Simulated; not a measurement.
Consider the substitution at a C–C bond: `OC/C=C/[SiH3]` + `CCN` → `CCNCO` + `C=C[SiH3]`.

Isolated molecules relaxed with PBE0-D4/def2-TZVP; ΔE leaves out vibrations. CCSD(T)/CBS adds triple-zeta CCSD(T) − MP2 to the extrapolated MP2 energy (def2 sets, frozen cores). DFT in def2-TZVPP. B3LYP here is the variant with VWN-RPA as its local correlation; programs differ in this. One conformer a species, not always the lowest.

```
          level  ΔE (kJ/mol)
       B3LYP-D4         15.4
        ωB97M-V         14.5
         B2PLYP         16.4
       PBE-QIDH         16.7
           PBE0         17.7
          B3LYP         16.9
  CCSD/def2-SVP          7.5
CCSD/def2-TZVPP         14.4
```

Task: What does CCSD(T)/CBS give? (An estimate is asked.)

Result: The calculation gave: +16.2 kJ/mol. The listed levels differ from it by -0.8, -1.7, 0.2, 0.5, 1.5, 0.7, -8.7, -1.8 kJ/mol.

Task: What do rigid-rotor, harmonic-oscillator terms from PBE0-D4/def2-TZVP frequencies (298.15 K, 1 bar) make of the CCSD(T)/CBS value? (An estimate is asked.)

Result: The calculation gave: ΔZPE = +0.2 kJ/mol, ΔH = +15.5 kJ/mol, ΔS = -5 J/(mol·K), ΔG = +16.9 kJ/mol.

Largest T1 diagnostic among the species: 0.011.

At CCSD(T), def2-SVP lies −8.7 kJ/mol from the extrapolated value and def2-TZVPP −1.8 kJ/mol. Leaving LDA and LC-ωPBE aside and taking each functional with its dispersion term where it has one, the values, not all of them listed here, spread over 4.2 kJ/mol, from ωB97X-V to B97M-V. LDA lies −4.7 kJ/mol from PBE without D4.

CCSD(T)/CBS has its own doubt, a few kJ/mol and more with outer-core shells, so smaller differences from it don't rank the levels.

Wall-clock times of runs on species here (9 to 14 atoms): PBE0-D4/def2-TZVPP single point (4 runs), 1.2 to 3.1 s each; CCSD(T)/def2-SVP single point (4 runs), 1.2 to 8 s each; wB97M-V/def2-TZVPP single point (4 runs), 4.1 to 12 s each; CCSD(T)/def2-TZVPP single point (4 runs), 19 s to 4.4 min each. They ran on 2 to 4 threads of Arm Neoverse V1 or Arm Neoverse V2 (where recorded). Some hosts were shared, and the program was a development build.
